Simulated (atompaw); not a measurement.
**Ge (Z = 32) PAW (atompaw): all-electron and pseudo phase curves**

```
Element                 : germanium (Ge)
Generator               : atompaw 4.2.0.5
Type                    : PAW
Functional              : PBE
Relativity              : non-relativistic
Frozen core             : [Ar]
Valence charge          : 14
Reference configuration : 3d10 4s2 4p2
Partial waves           : 4s (bound): rc 1.95 bohr; 4s channel at -0.05 Ry: rc 2.55 bohr; 4p (bound): rc 2.55 bohr; 4p channel at 2.65 Ry: rc 2.55 bohr; 3d (bound): rc 1.30 bohr; 3d channel at 1.25 Ry: rc 1.30 bohr
Local potential         : troulliermartins scheme with l = 3 at 1 Ry, radius 2.35 bohr
Core correction         : smooth core density matched at 2.10 bohr
Augmentation charge     : besselshape compensation charge, radius 1.85 bohr; PAW radius 2.55 bohr; waves and projectors: custom rrkj gramschmidtortho
```

The phase is arctan(r·u′/u) with u = r·R(r), unwrapped; energies in Ry, scanned from -4 to 5 Ry. A pole is an energy at which the radial function vanishes at the test radius. The pseudo phase is shifted by a multiple of π to meet the all-electron one at the reference energy, and phase errors are pseudo minus all-electron; the curves can meet again beyond the range given. Levels narrower than the energy grid can be missing from the lists of poles.

Question: For each channel, where are the poles, and over which energies does the pseudopotential scatter like the atom?

Answer:

| channel | radius (bohr) | reference energy (Ry) | poles, all-electron | poles, pseudo | unbroken range about the reference energy with phases within 0.05 rad | phase error 1 Ry above the reference energy (rad) |
| --- | --- | --- | --- | --- | --- | --- |
| s | 2.55 | -0.84 | 0.19 | 0.19, 2.62 | below 2.0 | -0.000 |
| p | 2.55 | -0.29 | 1.27 | 1.27 | below 4.1 | -0.001 |
| d | 2.55 | -2.22 | -2.19, 3.27 | -2.19, 3.27 | the whole range | +0.000 |

Phases in the s channel:

```csv
E (Ry),all-electron,pseudo
-4.00,1.338,1.338
-3.76,1.327,1.327
-3.52,1.314,1.314
-3.28,1.298,1.298
-3.04,1.280,1.279
-2.80,1.256,1.256
-2.56,1.227,1.226
-2.32,1.187,1.186
-2.08,1.130,1.129
-1.84,1.042,1.041
-1.60,0.889,0.888
-1.36,0.577,0.576
-1.12,-0.088,-0.088
-0.88,-0.828,-0.828
-0.64,-1.200,-1.200
-0.40,-1.379,-1.379
-0.16,-1.480,-1.480
0.08,-1.547,-1.547
0.32,-1.597,-1.597
0.56,-1.637,-1.637
0.80,-1.672,-1.673
1.04,-1.705,-1.707
1.28,-1.738,-1.742
1.52,-1.772,-1.781
1.76,-1.811,-1.831
2.00,-1.857,-1.909
2.24,-1.914,-2.115
2.48,-1.989,-4.179
2.72,-2.096,-4.828
2.96,-2.261,-4.973
3.20,-2.531,-5.084
3.44,-2.964,-5.213
3.68,-3.486,-5.392
3.92,-3.887,-5.671
4.16,-4.132,-6.092
4.40,-4.281,-6.583
4.64,-4.378,-6.967
4.88,-4.446,-7.211
```

Run time: the atompaw run behind this took 1.5 s of wall time on one thread (processor not recorded).
